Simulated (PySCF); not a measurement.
Zero-point energy (kcal/mol) of eight silicon and germanium compounds: PBE-D3(BJ) beside ωB97X-D3(BJ), computed with PySCF for isolated molecules in the bases named; differences from unrounded values. The eight are the first of their class met in an unordered collection, after screening for sound electronic states; none was chosen by its value. Each level has its own optimised geometry.

```
molecule                                                                        basis  ωB97X-D3(BJ)  PBE-D3(BJ)  difference
---------------------------------------------------------------------------  --------  ------------  ----------  ----------
C3H8FNSi, SMILES C/C=N/[C@H](F)[SiH3]                                        def2-SVP         66.07       63.05       -3.01
C₃H₆N₂Si, SMILES N#CC/C=N/[SiH3]                                             def2-SVP         52.56       50.03       -2.53
BClH5NO2Si, SMILES OB(O)N[SiH2]Cl                                            def2-SVP         44.34       42.40       -1.93
Si(F)(Cl)(Br)(NH2) (BrClFH₂NSi), SMILES N[Si](F)(Cl)Br                       def2-SVP         20.33       19.52       -0.81
As₂H₆Si, SMILES [AsH2][SiH2][AsH2]                                           def2-SVP         31.53       29.66       -1.87
1,2,2-trisilylethylsilane (C₂H₁₄Si₄), SMILES [SiH3]C(C([SiH3])[SiH3])[SiH3]  def2-SVP         86.24       82.08       -4.16
C4H5FSi, SMILES C#C/C=C\[SiH2]F                                              def2-SVP         45.84       43.63       -2.21
CH₇FOSi₂, SMILES C[SiH2]O[SiH2]F                                             def2-SVP         50.40       48.31       -2.09
```

PBE-D3(BJ) lies below ωB97X-D3(BJ) in 8 and above it in 0 of the eight; the mean signed difference is -2.33 and the largest -4.16 kcal/mol.
